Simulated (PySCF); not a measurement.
Al2Cl4H2O2, neutral, multiplicity 1.

```xyz
10

Al     0.0000     0.0000     1.4130
Al     0.0000     0.0000    -1.4130
O     -1.1859     0.0000     0.0000
H     -2.1490     0.0000     0.0000
Cl     0.0000     1.8075     2.4858
Cl     0.0000    -1.8075     2.4858
O      1.1859     0.0000     0.0000
H      2.1490     0.0000     0.0000
Cl     0.0000     1.8075    -2.4858
Cl     0.0000    -1.8075    -2.4858
```

Geometry optimised at B3LYP-D3(BJ)/def2-SVP. A frequency run showed that this geometry is not a minimum. The isomer is the one that the SMILES or the coordinates give; other isomers of the formula were not compared. One conformer was computed; it need not be the lowest.

All values below come from PBE0/pcSseg-1 run with PySCF. Non-relativistic, no solvent.

Computed absolute GIAO shielding of each atom: isotropic value and principal components (ppm):
| atom | σ(iso) | σ11 | σ22 | σ33 | span |
|---|---|---|---|---|---|
| Al1 | 473.9 | 418.9 | 454.1 | 548.7 | 129.8 |
| Al2 | 473.9 | 418.9 | 454.1 | 548.7 | 129.8 |
| O3 | 279.3 | 257.2 | 287.6 | 293.3 | 36.1 |
| H4 | 28.6 | 20.0 | 22.6 | 43.3 | 23.4 |
| Cl5 | 968.3 | 911.3 | 911.5 | 1082.3 | 171.1 |
| Cl6 | 968.3 | 911.3 | 911.5 | 1082.3 | 171.1 |
| O7 | 279.3 | 257.2 | 287.6 | 293.3 | 36.1 |
| H8 | 28.6 | 20.0 | 22.6 | 43.3 | 23.4 |
| Cl9 | 968.3 | 911.3 | 911.5 | 1082.3 | 171.1 |
| Cl10 | 968.3 | 911.3 | 911.5 | 1082.3 | 171.1 |
